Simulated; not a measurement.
Start from `COC(F)F` and change one atom or group to get `FC(F)[SiH2][SiH3]`.

PBE0-D4/def2-TZVP geometries, multiplicity 1. Each molecule was computed in one conformer, which needn't be the lowest.

```
                                          property  `COC(F)F`
                LUMO energy (PBE0/def2-TZVPP) / eV       1.37
  size of the dipole moment (B3LYP/def2-TZVPP) / D       2.85
size of the dipole moment (ωB97M-V/def2-TZVPP) / D       2.85
                 LUMO energy (PBE/def2-TZVPP) / eV       0.57
           HOMO–LUMO gap (ωB97M-V/def2-TZVPP) / eV      14.20
             HOMO energy (ωB97M-V/def2-TZVPP) / eV     -11.37
```

What does the change do to each property? (Estimate.)

The calculation gave: 
| property | `FC(F)[SiH2][SiH3]` | shift |
| --- | --- | --- |
| LUMO energy (PBE0/def2-TZVPP) / eV | -0.23 | -1.60 |
| size of the dipole moment (B3LYP/def2-TZVPP) / D | 1.69 | -1.16 |
| size of the dipole moment (ωB97M-V/def2-TZVPP) / D | 1.69 | -1.16 |
| LUMO energy (PBE/def2-TZVPP) / eV | -1.06 | -1.63 |
| HOMO–LUMO gap (ωB97M-V/def2-TZVPP) / eV | 12.01 | -2.19 |
| HOMO energy (ωB97M-V/def2-TZVPP) / eV | -10.52 | 0.85 |

With PBE0 the HOMO rises by 0.53 eV and the LUMO falls by 1.60 eV, so the gap narrows by about 2.13 eV. PBE moves the HOMO by 0.22 eV and ωB97M-V by 0.85 eV. Dipoles are sizes alone; their direction can turn.

B3LYP here is the variant with VWN-RPA as its local correlation; programs differ in this.

Positive LUMOs are unbound, so they and the gaps depend on the basis.

Wall-clock times of runs on species here (9 to 11 atoms): PBE0-D4/def2-TZVPP single point (2 runs), 2.4 to 3.4 s each on 2 to 4 threads; PBE0-D4/def2-TZVP vibrational analysis, 47 s on one NVIDIA H100 GPU, with 2 threads. They ran on AMD EPYC 7R13 or Arm Neoverse V1. The hosts and some GPUs were shared, and the program was a development build.
